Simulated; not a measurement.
A structure relaxed at PBE-D4/def2-SVP, charge 0, singlet:

Cartesian coordinates in Å:
```
Nb 0.256 -0.007 0.090
S -1.847 -0.016 -0.505
O 0.614 -1.563 1.099
C 0.119 -2.742 1.710
C -0.661 -3.609 0.732
H 0.993 -3.297 2.121
H -0.523 -2.456 2.575
H -1.042 -4.517 1.241
H -1.524 -3.049 0.318
H -0.016 -3.929 -0.112
O 0.597 1.529 1.132
C 0.146 2.757 1.675
C -1.198 2.617 2.375
H 0.925 3.117 2.384
H 0.081 3.508 0.853
H -1.530 3.598 2.773
H -1.969 2.244 1.669
H -1.129 1.904 3.222
O 1.331 0.014 -1.463
C 1.407 -0.031 -2.877
C 0.514 1.013 -3.532
H 2.473 0.127 -3.159
H 1.127 -1.054 -3.219
H 0.588 0.945 -4.636
H -0.545 0.859 -3.240
H 0.815 2.036 -3.227
```

**Question.** Give its formula, name or SMILES.

**Answer.** NbS(OEt)3 (C₆H₁₅NbO₃S).

**Question.** Summarise the bond lengths by kind (pairs closer than 1.2 times the sum of covalent radii, bridged metal pairs left out).

**Answer.** 3 × C–C 1.52 Å; 3 × Nb–O 1.89 Å; 3 × C–O 1.42 Å; 1 × Nb–S 2.19 Å; 15 × C–H 1.11 Å. The metal has 4 neighbours: S 2.19 Å, O 1.89 Å, O 1.89 Å, O 1.89 Å.

In the def2 sets Nb takes a core potential; there is no spin–orbit coupling.

The PBE-D4/def2-SVP relaxation behind this (26 atoms in its input) took 44 s (wall time) on one NVIDIA H100 GPU, with 2 threads of AMD EPYC 7R13. Command: `dft run in.yaml --threads 2 --pin off --events-out ev --progress --plain --max-ram 32768MiB --backend cuda --devices 0, --max-vram 18GiB`. The host and GPU were shared, and the program was a development build.
